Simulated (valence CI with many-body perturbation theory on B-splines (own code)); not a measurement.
Level structure of Bh⁷⁶⁺

Method: relativistic CI+MBPT: three valence electrons over a frozen Dirac-Fock core [Ar] 3d10, a basis of 9 s, 9 p, 8 d, 6 f, 3 g, 1 h functions for each j, with the one-electron correlation potential Σ1 (screened to all orders), the two-electron term Σ2, the three-electron term Σ3, Breit, model QED; selected single and double excitations, second order for the rest, scaled by the run's own slope (own B-spline code, finite nucleus).

The last digits are not significant, and no measured levels were compared; by estimate large intervals hold to a few tenths of a per cent, small ones and those within an open d or f shell to about a per cent.

Levels 1 to 33 of 33, with energies above the lowest level, (4s^2 4p1/2) J=1/2. "Leading %" is the weight of the configuration and term that name the level; weights of strongly mixed levels are sums over their largest components and can fall short, so below about 35 % the name and the second component can differ from the true leading terms, or belong to a minority configuration. In the jj column 3d3/2^4 stands for four electrons in 3d with j = 3/2. Lifetimes count E1, E2, E3, M1 and M2 decay at the calculated energies, and are blank where another channel may lead or the interval is too uncertain; long ones can be off by a factor of two.

```csv
No.,Configuration,Term,J,E (× 10³ cm⁻¹),Leading %,Leading jj,Lifetime
1,4s2 4p,2P°,1/2,0.00,100,4s^2 4p1/2 (100 %),
2,4s 4p2,4P,1/2,1580.8,48,4s 4p1/2^2 (100 %),8.97 ps
3,4s2 4p,2P°,3/2,5940.8,100,4s^2 4p3/2 (100 %),195 ps
4,4s 4p2,4P,3/2,7320.3,87,4s 4p1/2 4p3/2 (100 %),4.35 ps
5,4s 4p2,2D,5/2,7443.0,65,4s 4p1/2 4p3/2 (99 %),20.7 ps
6,4s 4p2,2D,3/2,7593.6,55,4s 4p1/2 4p3/2 (95 %),82.9 fs
7,4s 4p2,2P,1/2,7618.2,68,4s 4p1/2 4p3/2 (100 %),47.5 fs
8,4s2 4d,2D,3/2,8265.0,94,4s^2 4d3/2 (94 %),36.7 fs
9,4p3,2P°,3/2,9166.1,46,4p1/2^2 4p3/2 (94 %),120 fs
10,4s2 4d,2D,5/2,9352.5,99,4s^2 4d5/2 (99 %),546 fs
11,4s 4p 4d,4F°,3/2,9524.7,75,4s 4p1/2 4d3/2 (98 %),1.14 ps
12,4s 4p 4d,4F°,5/2,9644.4,38,4s 4p1/2 4d3/2 (99 %),8.04 ps
13,4s 4p 4d,4D°,1/2,9821.5,53,4s 4p1/2 4d3/2 (100 %),40.1 fs
14,4s 4p 4d,2P°,3/2,9859.8,32,4s 4p1/2 4d3/2 (96 %),32.4 fs
15,4s 4p 4d,4P°,5/2,10746,39,4s 4p1/2 4d5/2 (100 %),566 fs
16,4s 4p 4d,2F°,7/2,10845,41,4s 4p1/2 4d5/2 (99 %),650 fs
17,4s 4p 4d,2F°,5/2,10923,50,4s 4p1/2 4d5/2 (99 %),590 fs
18,4s 4p 4d,2P°,3/2,10943,40,4s 4p1/2 4d5/2 (98 %),376 fs
19,4p2 4d,2D,3/2,11328,43,4p1/2^2 4d3/2 (99 %),2.61 ps
20,4s2 4f,2F°,5/2,11678,99,4s^2 4f5/2 (99 %),865 fs
21,4s2 4f,2F°,7/2,12040,98,4s^2 4f7/2 (98 %),1.49 ps
22,4p2 4d,2D,5/2,12533,36,4p1/2^2 4d5/2 (97 %),578 fs
23,4s 4p 4f,4G,5/2,13054,66,4s 4p1/2 4f5/2 (99 %),743 fs
24,4s 4p 4f,4G,7/2,13158,37,4s 4p1/2 4f5/2 (99 %),815 fs
25,4s 4p 4f,2D,5/2,13207,27,4s 4p1/2 4f5/2 (88 %),618 fs
26,4s 4p 4f,4F,3/2,13222,46,4s 4p1/2 4f5/2 (98 %),548 fs
27,4s 4p2,4P,5/2,13341,57,4s 4p3/2^2 (89 %),206 fs
28,4s 4p 4f,4D,7/2,13440,39,4s 4p1/2 4f7/2 (100 %),1.62 ps
29,4s 4p 4f,2G,9/2,13545,41,4s 4p1/2 4f7/2 (100 %),1.75 ps
30,4s 4p2,2S,1/2,13552,67,4s 4p3/2^2 (100 %),66.3 fs
31,4s 4p 4f,2G,7/2,13578,44,4s 4p1/2 4f7/2 (99 %),1.49 ps
32,4s 4p2,2P,3/2,13597,57,4s 4p3/2^2 (98 %),32.5 fs
33,4s 4p 4f,2D,5/2,13600,42,4s 4p1/2 4f7/2 (96 %),1.17 ps
```

The ionisation energy to 4s2 1S_0 of the next ion comes out as 6759.6 eV (NIST: 6760 ± 110 eV (theoretical)). All 33 levels together are meant to be complete up to 14121 × 10³ cm⁻¹.

Run time: the run behind this took 30 s of wall time on one thread of Arm Neoverse V2. The host was shared with other jobs, which can slow a run.
